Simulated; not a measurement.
The gradient vanishes at this geometry of ReO2H3 (point group D3h).

```xyz
6

Re     0.0000     0.0000     0.0000
O      0.0000     0.0000     1.7656
O      0.0000     0.0000    -1.7656
H      1.6419     0.0000     0.0000
H     -0.8210     1.4220     0.0000
H     -0.8210    -1.4220     0.0000
```
Charge 0, spin multiplicity 1.

### Question
Is this stationary point a minimum or a saddle point for PBE-D3(BJ)/def2-TZVP with def2 ECPs, restricted? Give the evidence from the Hessian.

### Answer
Saddle of order 2, 66i, 66i cm⁻¹. Modes (cm⁻¹): 66i, 66i, 650, 733, 733, 884, 958, 1072, 1072, 2142, 2144, 2144. The lowest imaginary mode moves mainly O2, O3. Stepping along it and relaxing lowers the energy by 1.61 kJ/mol: the bonds are kept, in a shape that is distorted trigonal bipyramidal, trans O/O (that point against this one: sorted bond angles differing by up to 20°), and the point group is then C2v (minimum). The finite-difference Hessian keeps the D3 coordination weights fixed. Another start of this set ends 167.1 kJ/mol lower than the final point (five-coordinate with largest angles of 126° and 121°; that end against this one: O–Re 1.71 against 1.76 Å; sorted bond angles differing by up to 60°; C2v). Spin–orbit coupling is left out, which matters for heavy atoms.
